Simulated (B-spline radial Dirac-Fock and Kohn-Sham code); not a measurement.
**Ionisation of each subshell: Ru⁶⁺**

System: the Ru⁶⁺ ion, [Kr] 4d2, inside a Watson sphere of charge -6 and radius 3 Å (a model of the Madelung potential; inside it an electron's potential energy is raised by 28.8 eV); nuclear rms radius 4.4809 fm (A = 102).

Calculated with an atomic code on a B-spline grid, using ΔSCF Dirac-Fock with Breit, self-energy and vacuum polarisation, finite nucleus, configuration average. No correlation. Energies are counted from the vacuum level.

All terms are in eV, carry their sign (relaxation lowers the binding energy) and add up to the binding energy; ⟨r⟩ is the mean radius of the orbital in the initial state.

| subshell | −ε (Koopmans) | relaxation | Gaunt | retardation | self-energy | vacuum polarisation | binding energy | ⟨r⟩ (bohr) |
| --- | --- | --- | --- | --- | --- | --- | --- | --- |
| K | 22314.4 | -55.33 | -45.66 | 3.46 | -23.98 | 2.87 | 22195.8 | 0.033 |
| L1 | 3342.9 | -26.56 | -3.84 | 0.19 | -2.81 | 0.31 | 3310.2 | 0.145 |
| L2 | 3083.5 | -29.58 | -6.99 | 0.77 | 0.25 | -0.01 | 3047.9 | 0.124 |
| L3 | 2951.8 | -28.75 | -5.00 | 0.88 | -0.01 | -0.02 | 2918.9 | 0.128 |
| M1 | 675.0 | -8.02 | -0.48 | 0.01 | -0.53 | 0.06 | 666.0 | 0.400 |
| M2 | 573.0 | -8.31 | -0.96 | 0.10 | 0.05 | 0.00 | 563.8 | 0.393 |
| M3 | 549.8 | -8.00 | -0.62 | 0.12 | 0.01 | 0.00 | 541.3 | 0.403 |
| M4 | 370.4 | -9.09 | -0.21 | 0.00 | 0.05 | 0.00 | 361.1 | 0.380 |
| M5 | 365.9 | -8.96 | -0.05 | 0.01 | 0.04 | 0.00 | 356.9 | 0.384 |
| N1 | 151.2 | -1.21 | -0.08 | 0.00 | -0.10 | 0.01 | 149.8 | 0.990 |
| N2 | 116.0 | -1.12 | -0.14 | 0.02 | 0.01 | 0.00 | 114.7 | 1.053 |
| N3 | 112.0 | -1.05 | -0.08 | 0.02 | 0.00 | 0.00 | 110.9 | 1.075 |
| N4,5 | 63.52 | -0.64 | 0.01 | 0.00 | 0.01 | 0.00 | 62.89 | 1.271 |

For the deepest level, K (1s), the Breit terms make up -0.190 % of the binding energy, QED -0.095 % and orbital relaxation -0.249 %.
